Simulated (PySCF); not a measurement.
**Question.** What does the GFN2-xTB structure of `C=C1[CH+]C[C@H](OC)O1` look like in three dimensions? (Charge +1.)

**Answer.** 
Z-matrix in Å and degrees, rows numbered from 1:
```
C 
C   1  1.3690
C   2  1.4106  1  125.63
C   3  1.4423  2  108.78  1   179.27
C   4  1.5466  3  103.62  2     6.71
O   5  1.3737  4  107.01  3   106.63
C   6  1.4219  5  116.25  4   165.43
O   2  1.3393  1  122.90  3   178.01
H   1  1.0769  2  120.90  3    -1.88
H   1  1.0793  2  120.38  3   179.63
H   3  1.0774  2  125.28  1    -1.25
H   4  1.0977  3  112.86  2  -116.97
H   4  1.1016  3  112.18  2   125.51
H   5  1.1005  4  114.85  3  -128.03
H   7  1.0867  6  105.74  5  -178.61
H   7  1.0932  6  110.87  5   -59.66
H   7  1.0923  6  110.72  5    61.98
```

C2 (carbon bonded to 2 C and O) is planar (angles 125.6°, 122.9° and 111.4°, sum 360.0°, 0.01 Å off the plane of its three neighbours). The 4 C–C bonds span 1.369 Å (C1=C2, drawn double in one of several resonance forms) to 1.547 Å (C4–C5, drawn single), a spread of 0.178 Å. The 5-membered ring C2–C3–C4–C5–O8 has internal angles of 103.6° to 111.4°; it is slightly puckered (a soft mode that the optimisation may not have finished), 0.05 Å rms from its mean plane, widest ring torsion 13°. C3 (carbon bonded to 2 C and H) is planar (angles 125.9°, 125.3° and 108.8°, sum 360.0°, 0.00 Å off the plane of its three neighbours).

Structure optimised with GFN2-xTB, isolated species.

Point group: C1 (no symmetry element, even within 0.4 Å). No GFN2-xTB frequencies stand behind this structure, so it isn't proved a minimum. Torsions: C4–C5–O6–C7 165°, C1–C2–C3–C4 179°, C2–C3–C4–C5 7°, C3–C4–C5–O6 107°, C4–C5–O8–C2 13°.

One conformer stands for the species.

All values are computed, not measured.

The TDDFT CAM-B3LYP/def2-SVPD run behind this (17 atoms in its input) took 3.4 min of wall time on one thread of Intel Xeon at 2.5 GHz, with a peak memory of 1.1 GiB. The host was shared with other jobs.
